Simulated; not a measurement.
Ts I, configuration [Rn] 5f13 6d10 7s2 7p6 (a chosen configuration; the ground configuration is not known). All-electron calculation, Dirac Kohn-Sham, BLYP, spin-unpolarised, spherical densities, finite nucleus; open shells are shared between the two j in proportion to 2j + 1; Fermi nuclear charge, rms radius 6.13 fm (estimated from 0.836 A^(1/3) + 0.57 fm). Program: a radial shooting solver on a logarithmic mesh with Libxc functionals.

Spin-orbit splittings of the eigenvalues, e(l+1/2) - e(l-1/2), with zeta = 2 splitting/(2l+1) and mean radii in bohr:

shell  occ.  splitting (eV)  zeta (eV)  <r> j=l-1/2  <r> j=l+1/2
2p        6           14030       9353      0.02800      0.04237
3p        6            3419       2279      0.09028       0.1159
3d       10           547.8      219.1      0.09851       0.1053
4p        6           989.0      659.3       0.2060       0.2521
4d       10           151.1      60.44       0.2430       0.2548
4f       14           45.12      12.89       0.2336       0.2391
5p        6           293.6      195.7       0.4186       0.5061
5d       10           40.26      16.10       0.5290       0.5535
5f       13           9.341      2.669       0.6143       0.6281
6p        6           70.66      47.11       0.8589        1.065
6d       10           6.760      2.704        1.272        1.352
7p        6           8.699      5.800        2.122        3.004

Time and hardware: the run behind this took 0.27 s (wall time) on one thread (processor not recorded).
